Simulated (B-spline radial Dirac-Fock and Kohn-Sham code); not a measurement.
Cf⁵²⁺: eigenvalues, ΔSCF and the reference

System: Cf⁵²⁺, configuration [Kr] 4d10.

The density-functional columns are spherical, spin-unpolarised Dirac-Kohn-Sham results without Breit or QED terms: −ε is minus the orbital energy of the initial state and ΔSCF the difference of two total energies. The reference in the last column comes from Dirac-Fock energy differences between relaxed states, corrected for Breit and QED terms. All numbers are from a radial B-spline solver, in eV; a selection of levels is shown. For the 1s level of heavy atoms much of the gap between ΔSCF and the reference is the Breit and QED part, -923.0 eV here; for other levels the error of the functional can be larger.

```csv
level,LDA −ε,LDA ΔSCF,Dirac-Fock
K (1s),137608.0,138499.4,137572.0
L1 (2s),28438.6,28638.4,28654.9
L2 (2p1/2),27613.0,27867.4,27742.7
L3 (2p3/2),22352.6,22549.4,22541.1
M1 (3s),9212.8,9292.3,9356.0
M2 (3p1/2),8833.5,8918.4,8947.7
M3 (3p3/2),7580.9,7655.1,7695.6
M4 (3d3/2),6987.0,7073.0,7075.0
M5 (3d5/2),6741.8,6824.5,6833.2
N1 (4s),4063.4,4105.1,4138.5
N2 (4p1/2),3891.1,3933.5,3950.7
N3 (4p3/2),3492.7,3531.2,3553.8
N4 (4d3/2),3226.4,3266.4,3262.6
N5 (4d5/2),3148.8,3187.9,3186.4
```

For the outermost level NIST gives 3186 ± 4 eV (theoretical); the differences from it are LDA −ε -37.17, LDA ΔSCF +1.89, Dirac-Fock +0.40 eV.

Values without a named source are computed, but for edge energies of neutral atoms, which are taken from tables.
